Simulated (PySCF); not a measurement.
# The second ionisation energy along the halogens

Calculated with PySCF 2.14 from differences of total energies of unrestricted determinants, without spin-orbit coupling. Values in eV. The last column holds reference values (NIST; (s) semi-empirical, (t) theoretical, else measured). Unmarked ones compare directly (S terms, centres of terms, or small fine structure); those marked * lie between the lowest fine-structure levels and include a spin-orbit shift.

| element | configurations | UHF | MP2 (valence) | SCS-MP2 (valence) | CCSD (valence) | CCSD(T) (valence) | reference |
| --- | --- | --- | --- | --- | --- | --- | --- |
| F (cc-pVDZ, non-relativistic) | [He] 2s2 2p4 → [He] 2s2 2p3 | 33.410 | 34.227 | 34.231 | 34.233 | 34.244 | 34.950 |
| Cl (cc-pV(D+d)Z, non-relativistic) | [Ne] 3s2 3p4 → [Ne] 3s2 3p3 | 22.562 | 23.013 | 23.037 | 23.019 | 23.028 | 23.771 |
| Br (cc-pVDZ-PP with ECP10MDF, ECP) | [Ar] 3d10 4s2 4p4 → [Ar] 3d10 4s2 4p3 | 20.173 | 20.584 | 20.595 | 20.605 | 20.612 | 21.409 |
| I (cc-pVDZ-PP with ECP28MDF, ECP) | [Kr] 4d10 5s2 5p4 → [Kr] 4d10 5s2 5p3 | 17.634 | 17.993 | 18.001 | 18.019 | 18.025 | 18.750 |
| At (cc-pVDZ-PP with ECP60MDF, ECP) | [Xe] 4f14 5d10 6s2 6p4 → [Xe] 4f14 5d10 6s2 6p3 | 16.622 | 16.993 | 17.001 | 17.032 | 17.037 | 17.88 ± 0.02 (s) * |

Task: Which of these methods has the smallest mean absolute error against the measured values here?

Result: CCSD(T) (valence), with 0.743 eV.

```csv
method,elements,mean error (eV),mean absolute error (eV),largest error (eV)
UHF,4,-1.275,1.275,-1.540
MP2 (valence),4,-0.765,0.765,-0.824
SCS-MP2 (valence),4,-0.754,0.754,-0.813
CCSD (valence),4,-0.751,0.751,-0.804
CCSD(T) (valence),4,-0.743,0.743,-0.797
```

For At a determinant mixes LS terms or the coupling is close to jj, so these rows are model values.

Errors include the incompleteness of the basis and the frozen core.

"Valence" correlates the outer s and p shells and, in groups 3 to 12 and the f block, the outer d or f shell, open or full, or the next shell where the ion has no valence electron left; the wider scheme adds the next inner shell.
